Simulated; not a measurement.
Reactions of CH7BrO2Si2 (`CO[Si](O)([SiH3])Br`).

Gas-phase electronic energies from the program, PBE0-D4/def2-TZVP geometries. CCSD(T)/CBS is the MP2 limit (def2-TZVPP, def2-QZVPP) plus CCSD(T) − MP2 in def2-TZVPP, frozen cores. This one scheme is used for every species, atoms too. Functionals use def2-TZVPP. No spin–orbit coupling; open shells (•) take unrestricted orbitals. Spin–orbit coupling would lower the free atoms: clearly for Br. Bonds to Br, Ga are less sure, by a few kJ/mol each and by 10 to 20 or more in all where they break to atoms, as the def2 sets lack core-valence functions. Scalar relativity is left out up to krypton. One conformer a species, not always the lowest.

| reaction | ωB97X-V (kJ/mol) | CCSD(T)/CBS(def2) (kJ/mol) |
| --- | --- | --- |
| `CO[Si](O)([SiH3])Br` → `CO[Si]Br` + `O[SiH3]` | 165 | 155 |
| `CO[Si](O)([SiH3])Br` + NH₃ → `CO[Si](N)(O)[SiH3]` + HBr | 42 | 46 |
| `CO[Si](O)([SiH3])Br` + H₂ → `CO[SiH](O)Br` + SiH₄ | -25 | -23 |
| `CO[Si](O)([SiH3])Br` → Br• + `CO[Si](O)[SiH3]`• | 430 | 443 |
| `CO[Si](O)([SiH3])Br` + `CC(N)N` → `CNC(C)N` + `O[Si](O)([SiH3])Br` | -22 | -24 |
| `CO[Si](O)([SiH3])Br` + `NC(N)=O` → `NC(=O)N[SiH3]` + `CO[SiH](O)Br` | -53 | -57 |
| `CO[Si](O)([SiH3])Br` + `NB(N)O` → `COB(N)N` + `O[Si](O)([SiH3])Br` | -1 | 0 |
| `CO[Si](O)([SiH3])Br` + CH₄ → `CO[Si](C)(O)Br` + SiH₄ | -12 | -12 |
| `CO[Si](O)([SiH3])Br` + `CO[SiH](Cl)Cl` → `[SiH3]O[SiH](Cl)Cl` + `CO[Si](C)(O)Br` | -205 | -215 |
| `CO[Si](O)([SiH3])Br` + `[NH2][Ga]([Cl])[Cl]` → `CO[Si](N)(O)[SiH3]` + `[Cl][Ga]([Cl])[Br]` | -33 | -28 |

Largest T1 diagnostic: 0.015, for `CO[Si](O)[SiH3]`•.

Wall-clock times of runs on species here (2 to 15 atoms): PBE0-D4/def2-TZVPP single point (23 runs), 0.05 to 8 s each on 2 to 4 threads, plus one NVIDIA H100 GPU for 4 of the runs; PBE0-D4/def2-TZVP vibrational analysis (17 runs), 0.15 s to 4.3 min each on 2 to 4 threads. They ran on various AMD EPYC, Arm Neoverse and Intel Xeon processors (where recorded). Some hosts and some GPUs were shared with other jobs. The program was a development build.
